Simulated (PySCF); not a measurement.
HCu, charge -1, doublet, geometry from GFN2-xTB (such geometries of metal compounds can be far from the true shape) (the multiplicity is a formal guess) (in this run its highest filled SCF level lies above zero, so its values depend strongly on the basis, on diffuse functions most of all); M062X/cc-pVTZ run with PySCF.

This input is right and runs as meant.

The PySCF input:
```python
from pyscf import gto, scf, dft

mol = gto.M(
    atom='''
Cu   -0.000000   -0.000000   -0.052141
H     0.000000    0.000000    1.512090
''',
    basis='cc-pvtz',
    charge=-1,
    spin=1,
    verbose=4,
)

mf = dft.UKS(mol)
mf.xc = 'm062x'
mf.kernel()
```

It converges to -1641.08268 Eh.

Edit:
```diff
 mf.xc = 'm062x'
+mf.grids.level = 0
 mf.kernel()
```

Q: Predict the outcome of the edited job.

A: grids.level = 0 is too coarse. The run ends without an error, but with the wrong result: -1640.96692 Eh against -1641.08268 Eh for the correct input (72.6 kcal/mol).

Edit:
```diff
     atom='''
-Cu   -0.000000   -0.000000   -0.052141
-H     0.000000    0.000000    1.512090
+Cu   -0.00000000   -0.00000000   -0.09853229
+H     0.00000000    0.00000000    2.85743607
 ''',
```

Q: Predict the outcome of the edited job.

A: Coordinates in bohr were typed where the program reads ångström. The run ends without an error, but with the wrong result: -1641.04315 Eh against -1641.08268 Eh for the correct input (24.80 kcal/mol). Signs: nuclear repulsion 5.19 Eh in place of 9.81 Eh; <S^2> 0.79 in place of 0.75.

Edit:
```diff
     basis='cc-pvtz',
-    charge=-1,
+    charge=0,
     spin=1,
```

Q: What does the program do after this edit?

A: The charge was typed as 0. The program stops before any SCF cycle: `RuntimeError: Electron number 30 and spin 1 are not consistent`.

Edit:
```diff
     atom='''
-Cu   -0.000000   -0.000000   -0.052141
-H     0.000000    0.000000    1.512090
+Cu   -0.00000000   -0.00000000   -0.05214104
+H     0.00000000    0.00000000    1.51209005
+H     0.00000000    0.00000000    1.51209005
 ''',
```

Q: What does the program do after this edit?

A: The line of atom 2 was pasted twice. The program stops before any SCF cycle: `RuntimeError: Electron number 32 and spin 1 are not consistent`.
